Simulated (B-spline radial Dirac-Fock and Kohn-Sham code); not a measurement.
# Fl: N5-O23O23 lines in intermediate coupling

System: the free flerovium atom in the configuration [Rn] 5f14 6d10 7s2 7p2 (predicted ground configuration).

These are calculated numbers from a radial finite-basis atomic code; the model is multi-electron Dirac-Fock with separately optimised hole states, Breit and Lamb-shift corrections added in first order. The two-hole levels come from diagonalising the Coulomb interaction among the jj configurations; intensities are independent-particle Coulomb rates. Kinetic energies are from the vacuum level. Correlation energy is missing from these numbers. Open outer shells are spectators and are not coupled to the holes.

```csv
kinetic energy (eV),J,leading jj holes (weight),leading LS term (weight),intensity (%)
92.14,0,O2O2 (1.00),³P0 (0.65),13.7
334.4,2,O2O3 (1.00),¹D2 (0.68),65.0
338.0,1,O2O3 (1.00),³P1 (1.00),3.6
569.0,0,O3O3 (1.00),¹S0 (0.65),2.6
576.8,2,O3O3 (1.00),³P2 (0.68),15.1
```

The strongest line, by its leading LS label ¹D2, lies at 334.4 eV. The mean weight of the leading component is 1.00 in jj and 0.73 in LS coupling, so jj labels describe these levels better.
